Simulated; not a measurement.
Reactions of FH₆NO₂Si₂ (`O[SiH2]N[SiH](O)F`).

Program: an electronic-structure code. Geometries: PBE0-D4/def2-TZVP. ΔE: electronic, gas phase. CCSD(T)/CBS adds triple-zeta CCSD(T) − MP2 to the extrapolated MP2 energy (def2 sets, frozen cores). This one scheme is used for every species, atoms too. DFT in def2-TZVPP. B3LYP here is the variant with VWN-RPA as its local correlation; programs differ in this. No spin–orbit coupling; open shells (•) take unrestricted orbitals. Spin–orbit coupling would lower the free atoms: a little for F, O, Si. Each species was taken in one conformer, which may not be the lowest.

```tsv
reaction	PBE0-D4 (eV)	r2SCAN-D4 (eV)	B3LYP-D4 (eV)	CCSD/CBS(def2) (eV)	CCSD(T)/CBS(def2) (eV)
`O[SiH2]N[SiH](O)F` + `B[SiH2]N` → `B[SiH](O)F` + `N[SiH2]N[SiH2]O`	0.20	0.21	0.18	0.18	0.17
`O[SiH2]N[SiH](O)F` + `O=CC(O)F` → `O[C@@H](F)[Si@H](O)F` + `O=CN[SiH2]O`	0.43	0.42	0.44	0.61	0.58
`O[SiH2]N[SiH](O)F` → `[NH][SiH](O)F`• + `O[SiH2]`•	5.13	5.00	5.09	5.32	5.40
`O[SiH2]N[SiH](O)F` → F• + 6 H• + N• + 2 O• + 2 Si•	46.66	47.26	47.20	47.02	47.69
`O[SiH2]N[SiH](O)F` + H–F → `O[SiH](F)N[SiH2]F` + H₂O	-0.43	-0.46	-0.45	-0.47	-0.46
`O[SiH2]N[SiH](O)F` + `FCOB[SiH3]` → `O[SiH](F)N[SiH2]F` + `OCOB[SiH3]`	-0.48	-0.48	-0.47	-0.51	-0.52
`O[SiH2]N[SiH](O)F` → `[NH][SiH2]O`• + `O[SiH]F`•	5.24	5.11	5.19	5.45	5.53
`O[SiH2]N[SiH](O)F` + `O[SiH](Cl)Cl` → `O[SiH2]O[SiH](Cl)Cl` + `N[SiH](O)F`	-0.53	-0.56	-0.59	-0.59	-0.58
`O[SiH2]N[SiH](O)F` + `BN` → `BN[SiH2]O` + `N[SiH](O)F`	0.19	0.19	0.19	0.16	0.16
`O[SiH2]N[SiH](O)F` + CH₄ → `C[SiH](O)N[SiH2]O` + H–F	1.56	1.69	1.69	1.67	1.63
```

Largest T1 diagnostic: 0.015, for `O[SiH2]`•.

Wall-clock times of runs on species here (2 to 15 atoms): PBE0-D4/def2-TZVPP single point (23 runs), 0.15 to 14 s each on 2 to 4 threads, plus one NVIDIA H100 GPU for 4 of the runs; PBE0-D4/def2-TZVP vibrational analysis (16 runs), 0.8 s to 3.2 min each on 2 to 4 threads. They ran on various AMD EPYC and Arm Neoverse processors (where recorded). Some hosts and some GPUs were shared, and the program was a development build.
